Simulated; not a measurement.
Basis sets compared for Ag(CO)Cl (AgCClO). The state is a singlet with charge 0. Geometry PBE-D4/def2-TZVP. The program on 4 threads of Arm Neoverse V1 on a shared host; times are rough, and most runs start from earlier orbitals.

```xyz
4

Ag    0.444   -0.281    0.463
C    -0.800    0.507   -0.825
O    -1.523    0.965   -1.577
Cl    1.879   -1.192    1.940
```

In the def2 sets Ag takes a core potential, while STO-3G treats all electrons; there is no spin–orbit coupling.

STO-3G and 6-31G are all-electron sets without relativity, so their totals don't compare with the def2 sets.

Binding counts from free atoms (Ag doublet, C triplet, O triplet, Cl doublet) in the same basis, without a counterpoise term.

| level | functions | energy (Eh) | HOMO (eV) | LUMO (eV) | binding per atom (eV) | wall time |
| --- | --- | --- | --- | --- | --- | --- |
| HF/STO-3G | 46 | -5712.4848 | -6.78 | 4.06 | – | 0.25 s |
| HF/def2-TZVP | 139 | -718.4571 | -10.51 | 0.80 | 2.42 | 0.65 s |
| PBE-D4/def2-SVP | 77 | -720.0175 | -6.42 | -3.50 | 4.14 | 0.6 s |
| PBE-D4/def2-TZVP | 139 | -720.3499 | -6.62 | -3.59 | 4.10 | 0.85 s |
| r2SCAN-D4/def2-TZVP | 139 | -720.6060 | -6.86 | -3.46 | 3.95 | 2.3 s |
| PBE0-D4/def2-SVP | 77 | -720.0254 | -7.53 | -2.65 | 3.88 | 0.85 s |
| PBE0-D4/def2-TZVP | 139 | -720.3549 | -7.73 | -2.69 | 3.86 | 1.1 s |

(1) Estimate the rows for PBE-D4/def2-TZVPD, r2SCAN-D4/def2-TZVPD, PBE0-D4/def2-TZVPD.

Answers

(1) 
| level | functions | energy (Eh) | HOMO (eV) | LUMO (eV) | binding per atom (eV) | wall time |
| --- | --- | --- | --- | --- | --- | --- |
| PBE-D4/def2-TZVPD | 163 | -720.3516 | -6.68 | -3.64 | 4.10 | 1.4 s |
| r2SCAN-D4/def2-TZVPD | 163 | -720.6072 | -6.90 | -3.49 | 3.95 | 2.8 s |
| PBE0-D4/def2-TZVPD | 163 | -720.3562 | -7.78 | -2.73 | 3.86 | 1.8 s |
